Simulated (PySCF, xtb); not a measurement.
Si(H)(I)(Me)2 (C2H7ISi), SMILES C[SiH](C)I.

Harmonic wavenumbers (cm⁻¹) from GFN2-xTB in xtb 6.7.1 at its own minimum, in rising order: 116, 124, 138, 152, 198, 370, 612, 644, 712, 771, 803, 842, 842, 853, 1377, 1379, 1475, 1479, 1479, 1484, 2290, 3025, 3032, 3034, 3037, 3039, 3043.

Q: What does B3LYP-D3(BJ)/def2-SVP in PySCF give at its own minimum? (The exact figures need the calculation; the answer reports its results.)

A: 156, 164, 166, 179, 222, 334, 625, 649, 693, 700, 774, 861, 883, 910, 1268, 1273, 1423, 1428, 1430, 1440, 2227, 3028, 3029, 3119, 3120, 3139, 3139. Paired by order, the mean absolute difference is 48 cm⁻¹ and the zero-point energies are 52.0 and 52.0 kcal/mol.
